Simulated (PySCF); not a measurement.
Spectroscopy problems

Theory: coordinates at the GFN2-xTB level, GIAO PBE0/pcSseg-1 shieldings, in PySCF (in vacuum, relativity neglected, averaged over atoms made equivalent by symmetry, fast rotation or ring inversion, single conformer).

Referencing at the same level of theory: TMS for ¹H (31.72 ppm) and ¹³C (186.93 ppm). Where no couplings were computed, multiplicities follow the n + 1 count of equivalent neighbours, and m marks all less simple cases (inequivalent or close neighbours, rings, F or P nearby). Acid and N–H amide carbonyl carbons lie up to 10 ppm further downfield in solution (hydrogen bonding). Shifts are as computed. Against solution values, carbons near 30 ppm lie about +3 ppm off and those near 130 ppm about +5 ppm (rms about the fit 2.1 ppm; single classes can miss by 10 ppm). Of 1328 compounds with measured shifts, 309 miss one by over three times the rms of a fit or turn the order of signals round; such compounds aren't used in these exercises. Signals without a measured value on file couldn't be tested in this way; 1H shifts scatter by 0.2 ppm about their fit, and single ones miss by 0.5 ppm. OH and NH positions are gas-phase values without hydrogen bonding to other molecules.

**Question.** C6H8O2. ¹H NMR (400 MHz, computed): δ 6.98 (m, 1H), 6.21 (m, 1H), 6.18 (m, 1H), 5.34 (m, 1H), 0.86 (m, 2H), 0.70 (m, 2H). ¹³C{¹H} NMR (computed): δ 172.0, 140.5, 136.5, 49.1, 7.6. What is it?

**Answer.** SMILES C(=C)C(=O)OC1CC1. Rings plus π bonds: 3 (1 ring in the answer). 5 carbon signals for 6 carbons: some carbons are equivalent by symmetry or fast rotation. Carbon types of the structure: 1 × C, 2 × CH, 3 × CH2, which accounts for all hydrogens. δC 172.0: ester carbonyl carbon; lone-pair donation from the attached heteroatom keeps it upfield of a ketone carbonyl. δC 140.5: β carbon of a C=C–C=O unit; conjugation with the carbonyl draws π density from the β position. δC 136.5: α carbon of a C=C–C=O unit; the olefinic region. δH 6.98, 6.21: hydrogen on a β carbon of a C=C–C=O unit; olefinic region.

This is the structure that produced the data.

**Question.** C6H8O2. ¹H NMR (300 MHz, computed): δ 8.03 (m, 1H), 6.47 (m, 1H), 6.31 (m, 1H), 5.88 (d, 1H), 5.87 (br s, 1H), 2.12 (d, 3H). ¹³C{¹H} NMR (computed): δ 170.9, 147.7, 147.3, 135.1, 127.3, 17.9. Give a structure.

**Answer.** `C/C=C\C=C\C(=O)O`. Rings plus π bonds: 3 (no ring in the answer). 6 carbon signals for 6 carbons: no two carbons are equivalent. Carbon types of the structure: 1 × C, 4 × CH, 1 × CH3, leaving 1 H on heteroatoms. δC 170.9: carboxylic acid carbon; lone-pair donation from the attached heteroatom keeps it upfield of a ketone carbonyl. δC 147.7: β carbon of a C=C–C=O unit; conjugation with the carbonyl draws π density from the β position. δC 147.3, 135.1: alkene CH; an sp2 carbon of a C=C bond. δC 127.3: α carbon of a C=C–C=O unit; an sp2 carbon of a C=C bond.

The data come from this structure; uniqueness wasn't tested.

Of two timed runs behind this (PBE0/pcSseg-1 NMR shielding; inputs of 16 atoms), the shorter took 15 s of wall time and the longer 17 s, on one thread of AMD EPYC 9R45. The hosts were shared with other jobs, which can slow a run.
